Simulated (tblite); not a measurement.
Species: C₄H₄FO₂ (doublet state).
Numbering: `[O:1][CH2:2]/[CH:3]=[C:4](/[F:5])[CH:6]=[O:7]` (hydrogens: H8, H9 on C2; H10 on C3; H11 on C6)
Bond orders are those of one Lewis drawing.

Computed with GFN2-xTB (tblite), gas phase: L-BFGS steps from a force-field or distance-geometry start until the largest atomic force falls under 0.01 eV/Å.

Step 23: E = -634.5030 eV
```
atom  x, y, z in Å  |  force x, y, z in eV/Å
O1      1.8494   -0.9383   -1.2989    0.089   0.018   0.040
C2      1.3389   -0.5691   -0.1648   -0.014   0.055   0.063
C3      0.5872    0.7439   -0.1956    0.035  -0.052   0.011
C4     -0.7299    0.8329    0.0268    0.028  -0.025   0.022
F5     -1.3727    2.0144   -0.0848   -0.009  -0.059   0.023
C6     -1.5919   -0.2950    0.3656    0.032   0.036  -0.016
O7     -1.1931   -1.4177    0.5886   -0.075   0.124   0.010
H8      2.0566   -0.5820    0.6963   -0.074  -0.041  -0.092
H9      0.5751   -1.3499    0.1703    0.028  -0.017  -0.035
H10     1.1515    1.6098   -0.5184   -0.065  -0.008  -0.038
H11    -2.6656   -0.0462    0.3890    0.026  -0.031   0.012
```

Step 24: E = -634.5047 eV
```
atom  x, y, z in Å  |  force x, y, z in eV/Å
O1      1.8546   -0.9373   -1.2937    0.091   0.028  -0.023
C2      1.3349   -0.5687   -0.1642    0.028   0.060   0.044
C3      0.5883    0.7472   -0.1941    0.014  -0.078  -0.018
C4     -0.7289    0.8366    0.0289    0.007  -0.034   0.028
F5     -1.3761    2.0147   -0.0836    0.000  -0.020   0.015
C6     -1.5887   -0.2922    0.3668    0.034   0.000   0.009
O7     -1.1845   -1.4126    0.5940   -0.086   0.098   0.009
H8      2.0483   -0.5897    0.6979   -0.068  -0.031  -0.031
H9      0.5698   -1.3517    0.1600   -0.001  -0.012  -0.006
H10     1.1525    1.6097   -0.5254   -0.062  -0.004  -0.028
H11    -2.6649   -0.0533    0.3875    0.042  -0.007   0.001
```

**Question.** Estimate the geometry and energy of step 25. (The exact step hangs on the optimiser's Hessian estimate; all steps are aligned on step 24, rigid shifts and turns removed.)

**Answer.** E = -634.5058 eV, largest force 0.104 eV/Å
```
atom  x, y, z in Å  |  force x, y, z in eV/Å
O1      1.8596   -0.9355   -1.2898    0.087   0.037  -0.044
C2      1.3319   -0.5675   -0.1638    0.049   0.027  -0.006
C3      0.5899    0.7491   -0.1942   -0.005  -0.059  -0.029
C4     -0.7271    0.8390    0.0311   -0.012  -0.025   0.028
F5     -1.3784    2.0141   -0.0823    0.011   0.012   0.008
C6     -1.5843   -0.2898    0.3682    0.008  -0.014   0.027
O7     -1.1770   -1.4081    0.6002   -0.062   0.032   0.014
H8      2.0384   -0.5976    0.7004   -0.046  -0.023   0.029
H9      0.5622   -1.3511    0.1506   -0.007  -0.007   0.007
H10     1.1523    1.6102   -0.5317   -0.053  -0.004  -0.026
H11    -2.6619   -0.0601    0.3853    0.031   0.025  -0.007
```

The energy changes by -0.0011 eV. The first-order estimate −F·Δx gives -0.0016 eV and the mean of the old and new forces, exact on a quadratic surface, -0.0011 eV. The step makes an angle of 75° with the force vector and moves no atom by more than 0.013 Å.

What follows is the cost of the whole relaxation. The run took 0.27 s on one thread, Arm Neoverse V1 (aarch64), shared host.
